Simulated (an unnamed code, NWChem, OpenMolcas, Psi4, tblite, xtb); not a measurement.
How methods differ on CH6AlNO (SMILES [CH3][Al]([NH2])[OH])

The runs start from one conformer, not always the lowest.

CH6AlNO, singlet, SMILES `[CH3][Al]([NH2])[OH]`. Each level relaxes the structure for itself.

Each level gives the highest harmonic wavenumber at each level's own minimum (cm⁻¹). The values are calculated.

```csv
level,kind,program,value (cm⁻¹)
GFN2-xTB,semi-empirical,xtb,3785
GFN1-xTB,semi-empirical,tblite,3764
HF/3-21G,Hartree–Fock,OpenMolcas,4194
HF/6-31G* (spherical functions),Hartree–Fock,NWChem,4172
HF/6-31G* (Cartesian functions),Hartree–Fock,OpenMolcas,4187
B3LYP-D3(BJ)/6-31G* (spherical functions),global hybrid,NWChem,3844
PBE0-D4/def2-TZVP,global hybrid,unnamed code,3974
B3LYP-D3(BJ)/def2-SVP (density fitting),global hybrid,Psi4,3937
```

Harmonic and unscaled. The values span 3764 to 4194 cm⁻¹.

The unnamed code was a development build.
